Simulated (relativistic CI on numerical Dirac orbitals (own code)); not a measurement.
# What each ingredient does to the levels of Pa LXVI

Base calculation: Dirac-Coulomb-Breit CI, KLI orbitals optimised for each configuration, a model potential for QED, unscaled Slater integrals.

Configuration list (outside the closed core [Ne]): 3s2.3p6.3d8, 3s2.3p5.3d9, 3s2.3p4.3d10, 3s.3p6.3d9, 3p6.3d10, 3s.3p5.3d10, 3s2.3p6.3d7.4s, 3s2.3p6.3d7.4p, 3s2.3p4.3d9.4s, 3s2.3p6.3d7.4d, 3s2.3p4.3d9.4p, 3s2.3p5.3d8.4s, 3s2.3p6.3d7.4f, 3s2.3p4.3d9.4d, 3s2.3p5.3d8.4p, 3s.3p5.3d9.4s, 3s2.3p6.3d6.4s2, 3s.3p5.3d9.4p, 3s2.3p5.3d8.4d, 3s2.3p6.3d6.4s.4p, 3s.3p6.3d8.4s, 3s2.3p5.3d8.4f, 3s.3p5.3d9.4d, 3s2.3p6.3d7.5s, 3s2.3p6.3d6.4s.4d, 3s2.3p6.3d6.4p2, 3p6.3d9.4s, 3s2.3p6.3d7.5p, 3s2.3p5.3d7.4s2, 3s.3p6.3d8.4p, 3s2.3p6.3d6.4p.4d, 3s2.3p6.3d7.5d, 3p6.3d9.4p, 3s2.3p5.3d7.4s.4p, 3s2.3p6.3d7.5f, 3s2.3p6.3d7.5g. Levels of other configurations are missing.

The lowest level and the first level of each name with at least 55 % of one term (blank where a level has no safe partner in the second run):

```tsv
Level	Base (eV)	Shift (eV)
3s2.3p6.3d8 3F_4	0.00	0.00
3s2.3p6.3d8 3F_3	178.90	+0.01
3s2.3p6.3d8 1G_4	197.43	+0.01
3s2.3p6.3d8 3P_1	199.18	+0.01
3s2.3p6.3d8 3F_2	367.16	+0.02
3s2.3p5.3d9 3F°_4	661.06	-0.36
3s2.3p5.3d9 3D°_3	695.21	-0.35
3s2.3p5.3d9 1P°_1	709.83	-0.35
3s2.3p5.3d9 3P°_0	870.31	-0.36
3s2.3p5.3d9 3F°_3	871.91	-0.36
3s2.3p4.3d10 3P_2	1363.25	-0.53
3s2.3p4.3d10 1S_0	1391.29	-0.52
3s2.3p5.3d9 3F°_2	1729.77	-0.36
3s.3p6.3d9 3D_3	1897.59	-0.19
```

At this charge energies of transitions that change n are usually good to better than 1 %, and those within a shell (Δn = 0) to a few per cent.

Question: One thing was changed in a second run, which moved the levels as shown. Which?
A. one mean potential for all configurations
B. QED terms removed
C. Breit term removed
D. configuration mixing switched off

Answer: A. One mean potential for all configurations. One potential for all configurations removes the relaxation of the orbitals, which moves whole configurations and changes the integrals a little.

LS names give the leading component of a level, which can be under half, so a name can repeat, a term be missing and a line seem to break the LS rules.

Of two timed runs behind this, the shorter needed 8 s of wall time and the longer 9.1 s, on one thread (processor not recorded).
